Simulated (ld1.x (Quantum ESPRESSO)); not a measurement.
**How hard is this boron (B) PAW potential?**

ld1.x (Quantum ESPRESSO) 7.5 input, shortened:

```
&input
   title='B', zed=5., rel=1, dft='PBE', iswitch=3,
   config='[He] 2s2 2p0'
 /
 &inputp
   pseudotype=3, lpaw=.true., tm=.true., lloc=-1, rcloc=2.55,
   nlcc=.true., new_core_ps=.true., rcore=1.35,
   which_augfun='PSQ', rmatch_augfun_nc=.true.
 /
4
2S  1  0   2.00   0.00  1.40  1.65  0.0
2S  1  0   0.00   0.05  1.40  1.65  0.0
2P  2  1   0.00   0.00  2.95  4.10  0.0
2P  2  1   0.00  -0.15  2.95  4.10  0.0
 &test
   configts(1)='2s2 2p0'
 /
```

The pseudo-atom Hamiltonian at the reference potential is diagonalised in spherical Bessel functions j_l(qr) that vanish at 20 bohr, with q² up to the cutoff. All-electron valence levels (Ry): 2s -1.4340, 2p -0.9823.

How do the lowest levels (Ry) of each channel move with the cutoff, and are there ghosts?

```json
{"cutoff (Ry)": "8", "s #1": "-1.4339", "p #1": "-0.9822", "d #1": "-0.1574", "f #1": "-0.0443", "Σ f·Δε (mRy)": "0.3"}
{"cutoff (Ry)": "10", "s #1": "-1.4339", "p #1": "-0.9823", "d #1": "-0.1575", "f #1": "-0.0443", "Σ f·Δε (mRy)": "0.3"}
{"cutoff (Ry)": "12", "s #1": "-1.4339", "p #1": "-0.9823", "d #1": "-0.1575", "f #1": "-0.0443", "Σ f·Δε (mRy)": "0.3"}
{"cutoff (Ry)": "400", "s #1": "-1.4341", "p #1": "-0.9823", "d #1": "-0.1575", "f #1": "-0.0443", "Σ f·Δε (mRy)": "0.0"}
```

Result: no extra level below or beside the all-electron valence levels (s, p, d, f tested); 10 mRy is reached at 6 Ry and 1 mRy at 8 Ry.

Run time: the calculation behind this took 0.85 s of wall time on one thread (processor not recorded).
